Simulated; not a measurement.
Species: Sg III. Configuration: [Rn] 5f14 6d3 7s1 (the NIST ground configuration).

All-electron calculation, scalar-relativistic Kohn-Sham, r2SCAN, spin-polarised, spherical densities, finite nucleus; open shells are filled with parallel spins first (spin-orbit coupling, left out, can overturn this in heavy ions); meta-GGA in the generalised Kohn-Sham scheme; Fermi nuclear charge, rms radius 5.97 fm (estimated from 0.836 A^(1/3) + 0.57 fm). Program: a radial shooting solver on a logarithmic mesh with Libxc functionals.

Energy parts (hartree):
part                        energy
total                  -40458.6254
kinetic                 51260.6436
electron-nucleus      -105712.7391
Hartree                 14607.0847
exchange-correlation     -613.6146

Orbitals (lengths in bohr, moments of r in powers of bohr; r(max) is where P^2 peaks):
orbital	occ.	eigenvalue (hartree)	<r^2>	r(max)	<r>
1s up	1	-6096.287	0.0001702	0.006074	0.01087
1s down	1	-6096.287	0.0001702	0.006074	0.01087
2s up	1	-1210.475	0.002492	0.03812	0.04557
2s down	1	-1210.471	0.002492	0.03812	0.04557
2p up	3	-943.5080	0.002455	0.03432	0.04465
2p down	3	-943.5043	0.002455	0.03432	0.04465
3s up	1	-320.2620	0.01607	0.1093	0.1183
3s down	1	-320.2617	0.01607	0.1093	0.1183
3p up	3	-248.2036	0.01853	0.1160	0.1262
3p down	3	-248.2032	0.01853	0.1160	0.1262
3d up	5	-199.0361	0.01570	0.09582	0.1160
3d down	5	-199.0339	0.01570	0.09582	0.1160
4s up	1	-89.17816	0.07220	0.2424	0.2529
4s down	1	-89.17525	0.07220	0.2424	0.2529
4p up	3	-65.74778	0.08851	0.2664	0.2792
4p down	3	-65.74551	0.08851	0.2664	0.2792
4d up	5	-46.92210	0.09558	0.2690	0.2884
4d down	5	-46.91907	0.09557	0.2690	0.2884
4f up	7	-28.67173	0.08824	0.2286	0.2763
4f down	7	-28.66877	0.08823	0.2286	0.2762
5s up	1	-22.16470	0.2880	0.4887	0.5077
5s down	1	-22.15656	0.2881	0.4887	0.5077
5p up	3	-14.56550	0.3777	0.5521	0.5803
5p down	3	-14.55914	0.3778	0.5522	0.5804
5d up	5	-7.90331	0.4971	0.6103	0.6620
5d down	5	-7.89781	0.4968	0.6104	0.6619
5f up	7	-1.78373	0.8861	0.7022	0.8636
5f down	7	-1.76717	0.8653	0.7016	0.8555
6s up	1	-4.06405	1.321	1.002	1.087
6s down	1	-4.03667	1.300	0.9996	1.080
6p up	3	-2.21127	2.123	1.222	1.374
6p down	3	-2.14005	2.037	1.211	1.348
6d up	3	-0.78745	4.790	1.687	2.044
6d down	0	-0.64983	4.736	1.631	2.022
7s up	1	-0.84975	7.606	2.370	2.614
7s down	0	-0.68134	8.292	2.401	2.719

The highest occupied level is 6d up at -21.428 eV. The spin density at the nucleus is 945 e/bohr^3 (1s 5, 2s -6, 3s 5, 4s 8, 5s 3, 6s -118, 7s 1049). The electron density at the nucleus is 2.34e+07 e/bohr^3 (large components only). The density falls to 0.001 e/bohr^3 at r = 4.04 bohr.

The calculation behind this took 0.32 s on one thread (processor not recorded).
